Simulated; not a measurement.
Charge is removed step by step from the 4f down level of neutral neptunium, starting from [Xe] 4f(up 7, down 7) 5d10 5f4 6s2 6p6 6d1 7s2. All-electron calculation, scalar-relativistic Kohn-Sham, BLYP, spin-polarised, spherical densities, finite nucleus; open shells are filled with parallel spins first (spin-orbit coupling, left out, can overturn this in heavy ions); Fermi nuclear charge, rms radius 5.7436 fm. Program: a radial shooting solver on a logarithmic mesh with Libxc functionals.

[
 {"removed (e)": "0", "E - E(0) (eV)": "0.000", "eigenvalue (eV)": "-396.01", "E minus straight line (eV)": "0.000"},
 {"removed (e)": "0.1", "E - E(0) (eV)": "39.734", "eigenvalue (eV)": "-399.29", "E minus straight line (eV)": "-1.529"},
 {"removed (e)": "0.2", "E - E(0) (eV)": "79.798", "eigenvalue (eV)": "-402.62", "E minus straight line (eV)": "-2.728"},
 {"removed (e)": "0.3", "E - E(0) (eV)": "120.20", "eigenvalue (eV)": "-405.98", "E minus straight line (eV)": "-3.594"},
 {"removed (e)": "0.4", "E - E(0) (eV)": "160.93", "eigenvalue (eV)": "-409.38", "E minus straight line (eV)": "-4.121"},
 {"removed (e)": "0.5", "E - E(0) (eV)": "202.01", "eigenvalue (eV)": "-412.81", "E minus straight line (eV)": "-4.307"},
 {"removed (e)": "0.6", "E - E(0) (eV)": "243.43", "eigenvalue (eV)": "-416.28", "E minus straight line (eV)": "-4.148"},
 {"removed (e)": "0.7", "E - E(0) (eV)": "285.20", "eigenvalue (eV)": "-419.78", "E minus straight line (eV)": "-3.641"},
 {"removed (e)": "0.8", "E - E(0) (eV)": "327.32", "eigenvalue (eV)": "-423.32", "E minus straight line (eV)": "-2.783"},
 {"removed (e)": "0.9", "E - E(0) (eV)": "369.80", "eigenvalue (eV)": "-426.88", "E minus straight line (eV)": "-1.570"},
 {"removed (e)": "1", "E - E(0) (eV)": "412.63", "eigenvalue (eV)": "-430.47", "E minus straight line (eV)": "0.000"}
]

Removing the whole electron costs 412.63 eV by Delta-SCF, against 396.01 eV from minus the eigenvalue at the starting occupation. Slater's transition state (half an electron removed) gives 412.81 eV. Integrating minus the eigenvalue over the occupation (Janak's theorem) gives 412.95 eV. In this scalar-relativistic scheme the density is built from large components alone, so the theorem holds only approximately. The mean slope of the eigenvalue, de/dn, is 34.5 eV per electron.

Cost: 11 timed runs behind this needed 0.45 to 0.46 s of wall time each (median 0.45 s), on one thread (processor not recorded).
